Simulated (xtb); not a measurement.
C$_{3}$H$_{6}$Cl, charge +1, singlet, from a rough starting geometry (a state made from the parent by changing its charge); GFN2-xTB run with xtb.

xtb was given this input:
```
$ xtb mol.xyz --gfn 2 --chrg 1 --opt vtight --json

# file mol.xyz
10

C     -1.20762575     0.06282778    -0.36120668
C     -0.07068193    -0.22372479     0.43010489
C      1.26269101     0.02346703     0.00343118
Cl    -0.32012022    -0.85270898     1.96873776
H     -1.55556830     1.05101368    -0.01959535
H     -0.96152573     0.13802749    -1.44879733
H     -2.11070540    -0.52847232    -0.20056265
H      1.94934097    -0.75773175     0.26349367
H      1.71047480     0.86977303     0.53438812
H      1.40757698     0.17720712    -1.10723047
```

The log (banner, timings and long lists left out):

```
   ID    Z sym.   atoms
    1    6 C      1-3
    2   17 Cl     4
    3    1 H      5-10

           -------------------------------------------------
          |                Calculation Setup                |
           -------------------------------------------------

           -------------------------------------------------
          |                 G F N 2 - x T B                 |
           -------------------------------------------------

          ...................................................
          :                      SETUP                      :
          :.................................................:
          :  # basis functions                  28          :
          :  # atomic orbitals                  27          :
          :  # shells                           15          :
          :  # electrons                        24          :
          :  max. iterations                   250          :
          :  Hamiltonian                  GFN2-xTB          :
          :  restarted?                      false          :
          :  GBSA solvation                  false          :
          :  PC potential                    false          :
          :  electronic temp.          300.0000000     K    :
          :  accuracy                    1.0000000          :
          :  -> integral cutoff          0.2500000E+02      :
          :  -> integral neglect         0.1000000E-07      :
          :  -> SCF convergence          0.1000000E-05 Eh   :
          :  -> wf. convergence          0.1000000E-03 e    :
          :  Broyden damping             0.4000000          :
          :  net charge                          1          :
          :  unpaired electrons                  0          :
          ...................................................

 iter      E             dE          RMSdq      gap      omega  full diag
   1    -13.6472891 -0.136473E+02  0.408E+00    3.19       0.0  T
   2    -13.6824373 -0.351482E-01  0.241E+00    2.33       1.0  T
   3    -13.6966298 -0.141925E-01  0.174E+00    3.20       1.0  T
   4    -13.7034134 -0.678357E-02  0.526E-01    2.98       1.0  T
   5    -13.7038427 -0.429334E-03  0.246E-01    2.92       1.0  T
   6    -13.7039768 -0.134084E-03  0.190E-01    2.90       1.0  T
   7    -13.7041493 -0.172478E-03  0.617E-02    2.93       1.0  T
   8    -13.7041556 -0.629641E-05  0.237E-02    2.94       1.3  T
   9    -13.7041583 -0.269528E-05  0.551E-03    2.93       5.7  T
  10    -13.7041584 -0.125295E-06  0.149E-03    2.93      21.3  T
  11    -13.7041584 -0.792957E-08  0.870E-04    2.93      36.3  T
  12    -13.7041584 -0.229014E-08  0.333E-04    2.93      94.9  T

   *** convergence criteria satisfied after 12 iterations ***

         :::::::::::::::::::::::::::::::::::::::::::::::::::::
         ::                     SUMMARY                     ::
         :::::::::::::::::::::::::::::::::::::::::::::::::::::
         :: total energy             -13.545630430641 Eh    ::
         :: gradient norm              0.067498418064 Eh/a0 ::
         :: HOMO-LUMO gap              2.934494043227 eV    ::
         ::.................................................::
         :: SCC energy               -13.704155458667 Eh    ::
         :: -> isotropic ES            0.108048432318 Eh    ::
         :: -> anisotropic ES         -0.023236349931 Eh    ::
         :: -> anisotropic XC          0.002393533316 Eh    ::
         :: -> dispersion             -0.004056024719 Eh    ::
         :: repulsion energy           0.158525028025 Eh    ::
         :: add. restraining           0.000000000000 Eh    ::
         :: total charge               1.000000000000 e     ::
         :::::::::::::::::::::::::::::::::::::::::::::::::::::

      -----------------------------------------------------------
     |                   =====================                   |
     |                        A N C O P T                        |
[...]
 * total energy  :   -13.5518391 Eh     change       -0.4762796E-05 Eh
 * total energy  :   -13.5518419 Eh     change       -0.2834096E-05 Eh
 * total energy  :   -13.5518416 Eh     change        0.3718331E-06 Eh
 * total energy  :   -13.5518458 Eh     change       -0.4264281E-05 Eh
 * total energy  :   -13.5518480 Eh     change       -0.2164202E-05 Eh
 * total energy  :   -13.5518499 Eh     change       -0.1960905E-05 Eh
 * total energy  :   -13.5518515 Eh     change       -0.1544626E-05 Eh
 * total energy  :   -13.5518527 Eh     change       -0.1179102E-05 Eh
 * total energy  :   -13.5518537 Eh     change       -0.1040992E-05 Eh
 * total energy  :   -13.5518545 Eh     change       -0.7930671E-06 Eh
 * total energy  :   -13.5518549 Eh     change       -0.3622517E-06 Eh
 * total energy  :   -13.5518549 Eh     change       -0.4071438E-07 Eh
   *** GEOMETRY OPTIMIZATION CONVERGED AFTER 52 ITERATIONS ***
         :: total energy             -13.551854900891 Eh    ::
[...]
        11        2.0000           -0.6646057             -18.0848
        12        2.0000           -0.6419990             -17.4697 (HOMO)
        13                         -0.5336436             -14.5212 (LUMO)
        14                         -0.3298614              -8.9760
        15                         -0.2170566              -5.9064
        16                         -0.2104817              -5.7275
        17                         -0.2103735              -5.7246
        18                         -0.1982050              -5.3934
        19                         -0.0849791              -2.3124
        20                         -0.0533247              -1.4510
        21                         -0.0240718              -0.6550
        22                         -0.0123417              -0.3358
        23                         -0.0062492              -0.1700
       ...                                ...                  ...
        27                          0.1598436               4.3496
      -------------------------------------------------------------
                  HL-Gap            0.1083554 Eh            2.9485 eV
             Fermi-level           -0.5878213 Eh          -15.9954 eV

     #   Z          covCN         q      C6AA      α(0)
     1   6 C        3.797    -0.167    23.752     6.939
     2   6 C        2.851     0.195    23.850     8.004
     3   6 C        3.797    -0.167    23.755     6.940
     4  17 Cl       0.979     0.145    94.946    14.907
     5   1 H        0.923     0.194     1.131     1.663
     6   1 H        0.924     0.157     1.349     1.816
     7   1 H        0.925     0.147     1.411     1.858
     8   1 H        0.923     0.194     1.132     1.664
     9   1 H        0.925     0.149     1.401     1.851
    10   1 H        0.925     0.155     1.361     1.824

 Mol. C6AA /au·bohr⁶  :        971.357574
 Mol. C8AA /au·bohr⁸  :      27287.004932
 Mol. α(0) /au        :         47.466318

Wiberg/Mayer (AO) data.
largest (>0.10) Wiberg bond orders for each atom

 ---------------------------------------------------------------------------
     #   Z sym  total        # sym  WBO       # sym  WBO       # sym  WBO
 ---------------------------------------------------------------------------
     1   6 C    3.963 --     2 C    1.165     7 H    0.944     6 H    0.927
                             5 H    0.841
     2   6 C    3.863 --     4 Cl   1.370     1 C    1.165     3 C    1.164
     3   6 C    3.963 --     2 C    1.164     9 H    0.941    10 H    0.931
                             8 H    0.841
     4  17 Cl   1.597 --     2 C    1.370
     5   1 H    0.962 --     1 C    0.841
     6   1 H    0.976 --     1 C    0.927
     7   1 H    0.978 --     1 C    0.944
     8   1 H    0.963 --     3 C    0.841
     9   1 H    0.978 --     3 C    0.941
    10   1 H    0.976 --     3 C    0.931
 ---------------------------------------------------------------------------

Topologies differ in total number of bonds
Writing topology from bond orders to xtbtopo.mol

molecular dipole:
                 x           y           z       tot (Debye)
 q only:       -0.002      -0.049       0.162
   full:       -0.111      -0.223       0.810       2.153
molecular quadrupole (traceless):
                xx          xy          yy          xz          yz          zz
 q only:        4.259      -0.521      -3.872       0.668      -1.069      -0.387
  q+dip:        1.777      -0.483      -5.200      -0.461      -2.606       3.423
   full:        1.144      -0.600      -4.619      -0.608      -2.483       3.475

optimized geometry written to: xtbopt.xyz

           -------------------------------------------------
          | TOTAL ENERGY              -13.551854900891 Eh   |
          | GRADIENT NORM               0.000042665903 Eh/α |
          | HOMO-LUMO GAP               2.948499875389 eV   |
           -------------------------------------------------
```
